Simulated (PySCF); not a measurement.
C6H13, SMILES [CH2]CCCCC, doublet (GFN2-xTB optimised geometry):

```
19

C     -1.752     2.579     0.299
C     -1.338     1.171     0.213
C      0.191     1.036     0.000
C      0.669    -0.414     0.000
C      0.183    -1.220    -1.203
C      0.788    -2.619    -1.221
H     -1.874     3.162    -0.593
H     -1.763     3.090     1.242
H     -1.597     0.641     1.133
H     -1.839     0.685    -0.628
H      0.459     1.512    -0.945
H      0.697     1.578     0.802
H      0.341    -0.905     0.920
H      1.762    -0.414     0.000
H      0.456    -0.695    -2.121
H     -0.905    -1.305    -1.177
H      0.429    -3.181    -2.080
H      0.519    -3.162    -0.318
H      1.874    -2.565    -1.276
```

Method: unrestricted PBE0/def2-SVP run with PySCF.

Q: What are the frontier orbital energies (α orbitals alone; a β orbital can be the lowest empty one) and the dipole moment?

A: HOMO-2 -9.12 eV, HOMO-1 -8.81 eV, HOMO -5.78 eV, LUMO 1.93 eV, LUMO+1 2.38 eV; dipole moment 0.36 D.

On the same geometry unrestricted PBE/def2-SVP in PySCF 2.14.0 gives HOMO-2 -7.68 eV, HOMO-1 -7.40 eV, HOMO -4.34 eV, LUMO 1.07 eV, LUMO+1 1.52 eV; dipole moment 0.42 D.

Meta-Löwdin charges at PBE0/def2-SVP: C1 -0.23, C2 -0.18, C3 -0.16, C4 -0.17, C5 -0.16, C6 -0.30, H7 0.10, H8 0.10, H9 0.09, H10 0.10, H11 0.09, H12 0.09, H13 0.08, H14 0.09, H15 0.09, H16 0.09, H17 0.10, H18 0.09, H19 0.09.
